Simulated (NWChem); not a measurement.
```tsv
	SMILES	formula	geometry optimised at
A	O[Se]Cl	HSeOCl	PBE0/def2-SVP
B	[OH][Sr][Cl]	SrHOCl	PBE0/def2-SVP
C	[OH][Mg][Cl]	MgHOCl	PBE0/def2-SVP
D	[GeH2]	GeH2, singlet	PBE0/def2-SVP
```

**Question.** Rank by lowest singlet excitation energy, lowest first, as NWChem gives it at PBE0/def2-SVPD, TDA; def2 core potentials past Kr. Flexible species stand in one conformer each, which need not be the lowest.

**Answer.** D (2.56 eV), A (3.04 eV), B (4.67 eV), C (5.55 eV)
